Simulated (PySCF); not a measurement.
NMR problem set

[PySCF 2.14.0 with density-fitted response routines: GFN2-xTB geometry; NMR shieldings at PBE0/pcSseg-1/GIAO; in vacuum; single conformer; no relativistic terms; equivalent nuclei averaged]

Referencing at the same level of theory: ¹H, ¹³C vs TMS. Splittings of carbon signals by F and P are missing where no couplings were computed. Where no couplings were computed, multiplicities follow the n + 1 count of equivalent neighbours, and m marks all less simple cases (inequivalent or close neighbours, rings, F or P nearby). Shifts are as computed. Against solution values, carbons near 30 ppm lie about +3 ppm off and those near 130 ppm about +5 ppm. Of 1211 compounds with measured shifts, 218 miss one by over three times the rms of a fit or turn the order of signals round; such compounds aren't used in these exercises.

Q: C₆H₁₀OSi₂. ¹H NMR (500 MHz, computed): δ 6.89 (s, 1H), 5.80 (m, 1H), 5.68 (m, 1H), 5.54 (m, 1H), 4.32 (m, 2H), 3.86 (m, 2H), 3.49 (d, 2H). ¹³C{¹H} NMR (computed): δ 236.4, 182.0, 160.3, 144.8, 125.7, 50.8. Identify the compound.

A: `InChI=1S/C6H10OSi2/c1-2-3-5-4-6(7)9-8-5/h2,4H,1,3,8-9H2`. Rings plus π bonds: 4 (1 ring in the answer). 6 carbon signals for 6 carbons: no two carbons are equivalent. Carbon types of the structure: 2 × C, 2 × CH, 2 × CH2, leaving 4 H on heteroatoms. δC 182.0: β carbon of a C=C–C=O unit; conjugation with the carbonyl draws π density from the β position. δC 160.3: α carbon of a C=C–C=O unit; as expected for a trigonal carbon in a double bond. δC 144.8: alkene CH; as expected for a trigonal carbon in a double bond. δC 125.7: terminal =CH2 carbon; as expected for a trigonal carbon in a double bond.

The shifts were computed for this structure.

Q: C₅H₁₃NSi₃. ¹H NMR (400 MHz, computed): δ 5.32 (m, 1H), 5.02 (m, 1H), 4.95 (m, 1H), 3.93 (d, 3H), 1.62 (m, 1H), 1.25 (d, 3H), 0.88 (m, 1H), 0.62 (m, 1H), 0.52 (m, 1H). ¹³C{¹H} NMR (computed): δ 124.3 (C), 12.3 (CH3), 2.7 (CH), 0.2 (CH), -5.7 (CH2). Give a structure.

A: `C[C@@H]([SiH3])[Si@@H]1C[SiH2][C@H]1C#N`. The formula gives 3 degrees of unsaturation (1 ring in the answer). 5 carbon signals for 5 carbons: no two carbons are equivalent. Carbon types of the structure: 1 × C, 2 × CH, 1 × CH2, 1 × CH3, leaving 6 H on heteroatoms. δC 124.3: nitrile carbon; this is the usual window of a C≡N carbon, which has no attached hydrogen. δC 12.3: methyl carbon; aliphatic region, no heteroatom directly attached. δC 2.7: sp3 CH bonded to 2 Si; an electropositive neighbour leaves it electron-rich and shielded. δC 0.2: sp3 CH bonded to 2 Si, α to a nitrile; an electropositive neighbour leaves it electron-rich and shielded.

The shifts were computed for this structure.

Q: C₈H₁₁F. ¹H NMR (300 MHz, computed): δ 6.19 (m, 1H), 6.05 (q, 1H), 5.68 (m, 1H), 2.96 (m, 1H), 2.85 (m, 1H), 2.00 (d, 3H), 1.81 (d, 3H). ¹³C{¹H} NMR (computed): δ 147.2 (C), 140.0 (C), 128.9 (CH), 123.7 (CH), 89.0 (CH), 37.2 (CH2), 17.9 (CH3), 17.6 (CH3). Give a structure.

A: SMILES C/C=C1/C(=C/C)C[C@@H]1F. The formula gives 3 degrees of unsaturation (1 ring in the answer). 8 carbon signals for 8 carbons: no two carbons are equivalent. Carbon types of the structure: 2 × C, 3 × CH, 1 × CH2, 2 × CH3, which accounts for all hydrogens. δC 147.2, 140.0: fully substituted alkene carbon; the olefinic region. δC 128.9, 123.7: alkene CH; as expected for a trigonal carbon in a double bond. δC 89.0: allylic sp3 CH bonded to F; the inductive effect lowers its shielding. δH 6.19, 6.05: hydrogen on an alkene CH; attached to an sp2 carbon and in the plane of the double bond.

The data come from this structure; uniqueness wasn't tested.

Timing: 3 timed runs behind this (PBE0/pcSseg-1 NMR shielding; inputs of 19 to 22 atoms) took 56 s to 3.2 min of wall time each, on one thread of Arm Neoverse N1 or Intel Xeon at 2.5 GHz (where recorded). Some hosts were shared, so the times are rough.
